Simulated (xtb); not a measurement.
xtb input (GFN-FF):

```bash
xtb mol.xyz --gfnff --opt tight --chrg 0 --uhf 0
```
mol.xyz:
```
3

C     -0.56687313     0.45164240    -0.01738260
F      0.52970873    -0.26358262     0.01653168
H     -1.36613982    -0.33761083    -0.04448949
```

Output:

```
           -------------------------------------------------
          |                Calculation Setup                |
           -------------------------------------------------

          ==================== Thresholds ====================
          CN  :   150.00000
          rep :   500.00000
          disp:  2500.00000
          HB1 :   250.00000
          HB2 :   450.00000

          Pauling EN used:
          Z : 1  EN :  2.20
          Z : 6  EN :  2.55
          Z : 9  EN :  3.98
          electric field strengths (au): 0.000

           -------------------------------------------------
          |           Force Field Initialization            |
           -------------------------------------------------

          distances ...
          ----------------------------------------
          generating topology and atomic info file ...
          pair mat ...
          computing topology distances matrix with Floyd-Warshall algo ...
          making topology EEQ charges ...
          #fragments for EEQ constrain: 1
          ----------------------------------------
          generating topology and atomic info file ...
          pair mat ...
          computing topology distances matrix with Floyd-Warshall algo ...
          making topology EEQ charges ...
          #fragments for EEQ constrain: 1
          rings ...
          # BATM   0
          # H in HB   1
          doing iterative Hueckel for 1 subsystem(s) ...

  atom   neighbors  erfCN metchar sp-hybrid imet pi  qest     coordinates
    1  C       2    1.91   0.00        -2    0    1  -0.175   -1.071235    0.853480   -0.032848
    2  F       1    0.98   0.00         0    0    1  -0.055    1.001004   -0.498099    0.031240
    3  H       1    0.97   0.01         0    0    0   0.230   -2.581630   -0.637992   -0.084073

          #atoms :   3
          #bonds :   2
          #angl  :   1
          #tors  :   0
          #nmol  :   1
          #optfrag :   1
           -------------------------------------------------
          |                   G F N - F F                   |
          |          A general generic force-field          |
          |                  Version 1.0.3                  |
           -------------------------------------------------
          Number of HB bonds (bound hydrogen)     6
          Number of HB bonds (unbound hydrogen)   0
          Number of XB bonds                      0

 E+G (total)                   0 d,  0 h,  0 min,  0.000 sec
[...]
   gradient norm :     0.0002961 Eh/α   predicted    -0.5317391E-06 (  12.09%)
   displ. norm   :     0.0014992 α      lambda       -0.1367837E-06
   maximum displ.:     0.0010243 α      in ANC's #2, #3, #1, ...

   *** GEOMETRY OPTIMIZATION CONVERGED AFTER 9 ITERATIONS ***

------------------------------------------------------------------------
 total energy gain   :        -0.0171820 Eh      -10.7819 kcal/mol
 total RMSD          :         0.4250075 a0        0.2249 Å
 total power (kW/mol):        -5.0123762 (step)********** (real)
------------------------------------------------------------------------

 ANCopt (total)                0 d,  0 h,  0 min,  0.001 sec
 optimizer setup                ...        0 min,  0.000 sec (  8.902%)
 model hessian                  ...        0 min,  0.000 sec ( 10.731%)
 ANC generation                 ...        0 min,  0.000 sec (  7.192%)
 coordinate transformation      ...        0 min,  0.000 sec (  2.468%)
 single point calculation       ...        0 min,  0.000 sec ( 16.689%)
 optimization log               ...        0 min,  0.000 sec ( 14.062%)
 hessian update                 ...        0 min,  0.000 sec (  1.156%)
 rational function              ...        0 min,  0.000 sec ( 15.406%)

================
 final structure:
================
3
 xtb: 6.7.1 (edcfbbe)
C           -0.55421573441062        0.17854792716555       -0.01747366075969
F            0.66363462070087       -0.13825736119174        0.02106112356917
H           -1.51272310629025       -0.18984161597381       -0.04892787280948

 Bond Distances (Angstroems)
 ---------------------------
C1-F2=1.2590         C1-H3=1.0273         F2-C1=1.2590         H3-C1=1.0273
 C  H  Rav=1.0273 sigma=0.0000  Rmin=1.0273  Rmax=1.0273     1
 F  C  Rav=1.2590 sigma=0.0000  Rmin=1.2590  Rmax=1.2590     1

 selected bond angles (degree)
 --------------------
H3-C1-F2=144.41

 selected dihedral angles (degree)
 ---------------------------------

           -------------------------------------------------
          |                Final Singlepoint                |
           -------------------------------------------------
         :::::::::::::::::::::::::::::::::::::::::::::::::::::
         ::                     SUMMARY                     ::
         :::::::::::::::::::::::::::::::::::::::::::::::::::::
         :: total energy              -0.344702828252 Eh    ::
         :: gradient norm              0.000297918643 Eh/a0 ::
         ::.................................................::
         :: bond energy               -0.339117151523 Eh    ::
         :: angle energy               0.000001160699 Eh    ::
         :: torsion energy             0.000000000000 Eh    ::
         :: repulsion energy           0.019940292350 Eh    ::
         :: electrostat energy        -0.025260822262 Eh    ::
         :: dispersion energy         -0.000266307517 Eh    ::
         :: HB energy                  0.000000000000 Eh    ::
         :: XB energy                  0.000000000000 Eh    ::
         :: bonded atm energy          0.000000000000 Eh    ::
         :: external energy            0.000000000000 Eh    ::
         :: add. restraining           0.000000000000 Eh    ::
         :: total charge              -0.000000000000 e     ::
         :::::::::::::::::::::::::::::::::::::::::::::::::::::

           -------------------------------------------------
          |                Property Printout                |
           -------------------------------------------------

molecular dipole:
                 x           y           z       tot (Debye)
 q only:       -0.621      -0.144      -0.020       1.621
           -------------------------------------------------
          |                Geometry Summary                 |
           -------------------------------------------------

      molecular mass/u    :       32.0170798
   center of mass at/Å    :        0.1382613      -0.0210365       0.0044020
  moments of inertia/u·Å² :        0.2856586E+00   0.1424716E+02   0.1453282E+02
rotational constants/cm⁻¹ :        0.5901322E+02   0.1183228E+01   0.1159970E+01

 * 2 selected distances

     #   Z          #   Z                                           value/Å
     1   6 C        2   9 F                                       1.2589719 (max)
     1   6 C        3   1 H                                       1.0273445 (min)

 * 2 distinct bonds (by element types)

   Z      Z             #   av. dist./Å        max./Å        min./Å
   1 H    6 C           1     1.0273445     1.0273445     1.0273445
   6 C    9 F           1     1.2589719     1.2589719     1.2589719

optimized geometry written to: xtbopt.xyz

           -------------------------------------------------
          | TOTAL ENERGY               -0.344702828252 Eh   |
          | GRADIENT NORM               0.000297918643 Eh/α |
           -------------------------------------------------
########################################################################
[WARNING] Runtime exception occurred
-1- gfnff_setup: Could not read topology file.
########################################################################

------------------------------------------------------------------------
------------------------------------------------------------------------
 total:
 SCF:
Note: The following floating-point exceptions are signalling: IEEE_UNDERFLOW_FLAG IEEE_DENORMAL
normal termination of xtb
 ANC optimizer:
```
